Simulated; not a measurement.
C9H14 (`CC(C)(C)C1C=CC=C1`). The species carries charge 0 and has multiplicity 1.

```xyz
23

C     1.5569    0.5658    1.2943
C     0.6876    0.5311    0.0404
C     1.3173   -0.3990   -0.9918
C     0.5994    1.9434   -0.5314
C    -0.7332    0.0395    0.4146
C    -0.8219   -1.3322    1.0119
C    -1.7349   -2.0562    0.3487
C    -2.2987   -1.2448   -0.7255
C    -1.7242   -0.0335   -0.7074
H     1.7004   -0.4317    1.7147
H     1.1134    1.2002    2.0673
H     2.5454    0.9691    1.0582
H     1.4028   -1.4170   -0.6054
H     2.3197   -0.0508   -1.2554
H     0.7202   -0.4363   -1.9056
H     1.6004    2.3290   -0.7429
H     0.0336    1.9672   -1.4649
H     0.1201    2.6281    0.1745
H    -1.1244    0.7537    1.1593
H    -0.2445   -1.6598    1.8650
H    -2.0250   -3.0756    0.5694
H    -3.0655   -1.5779   -1.4132
H    -1.9449    0.7877   -1.3749
```

Task: Give the diagnostics of a CCSD(T)/def2-TZVPP run (frozen core). (Best estimate.)

Result: The calculation gave: T1 = 0.0101, largest single amplitude 0.017, largest double 0.068, (T) share of the correlation energy 4.5 %, 9 CCSD cycles. The RHF solution is unstable towards an unrestricted one. T1 lies under the customary mark of 0.02 for closed shells.
